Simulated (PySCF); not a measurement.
A series of related molecules.

All values: CAM-B3LYP/def2-SVPD (PySCF) at PBE0-D3(BJ)/def2-SVP geometries, gas phase, one conformer each. Core orbitals are frozen in the response; Δα² is half the sum of the squared differences of the principal polarisabilities. The calculation is non-relativistic, for arsenic too.

Question: Rank by vertical ionisation energy (ΔSCF), lowest first.
A. `C=CC[AsH][SiH3]`
B. `C[AsH][SiH3]`
C. `CCC[AsH][SiH3]`

Answer: A (8.74 eV), C (8.92 eV), B (9.17 eV).

Question: Rank by polarisability anisotropy Δα, lowest first.
A. `[CH2:1]=[CH:2][CH2:3][AsH:4][SiH3:5]` with C1–C2–C3–As4 -106°, C2–C3–As4–Si5 -47°
B. `[CH3:1][CH2:2][AsH:3][SiH3:4]` with C1–C2–As3–Si4 -72°
C. `CC(C)(C)[AsH][SiH3]`

Answer: B (3.39 Å³), C (4.73 Å³), A (5.03 Å³).

All values together:

```tsv
SMILES	formula	μ (D)	HOMO (eV)	LUMO (eV)	α (Å³)	Δα (Å³)	electrons	α per electron (Å³)	ΔSCF removal energy (eV)
CCC[AsH][SiH3]	C3H11AsSi	1.17	-8.15	0.93	14.83	3.41	76	0.195	8.92
CC[AsH][SiH3]	C2H9AsSi	1.10	-8.23	0.85	13.13	3.39	68	0.193	9.04
CC(C)(C)[AsH][SiH3]	C4H13AsSi	1.26	-8.10	0.94	16.76	4.73	84	0.200	8.79
CC(C)[AsH][SiH3]	C3H11AsSi	1.25	-8.15	0.90	14.88	3.19	76	0.196	8.90
C[AsH][SiH3]	CH7AsSi	0.90	-8.29	0.82	11.39	3.39	60	0.190	9.17
C=CC[AsH][SiH3]	C3H9AsSi	0.62	-8.03	0.77	15.10	5.03	74	0.204	8.74
```

Conformers: `[CH3:1][CH2:2][CH2:3][AsH:4][SiH3:5]` with C1–C2–C3–As4 58°, C2–C3–As4–Si5 66°; `[CH3:1][CH2:2][AsH:3][SiH3:4]` with C1–C2–As3–Si4 -72°; `[CH3:1][CH:2]([CH3:3])[AsH:4][SiH3:5]` with C1–C2–As4–Si5 -81°; `[CH2:1]=[CH:2][CH2:3][AsH:4][SiH3:5]` with C1–C2–C3–As4 -106°, C2–C3–As4–Si5 -47°.

Q: How closely does the mean polarisability follow the number of electrons in this set?

A: The correlation coefficient is 0.99; α per electron runs from 0.190 to 0.204 Å³.

Run times: 6 timed runs behind this (TDDFT CAM-B3LYP/def2-SVPD; inputs of 10 to 19 atoms) needed 17 s to 3.6 min of wall time each (median 1.8 min), on one thread of various Arm Neoverse processors (where recorded). Some hosts were shared, so the times are rough.
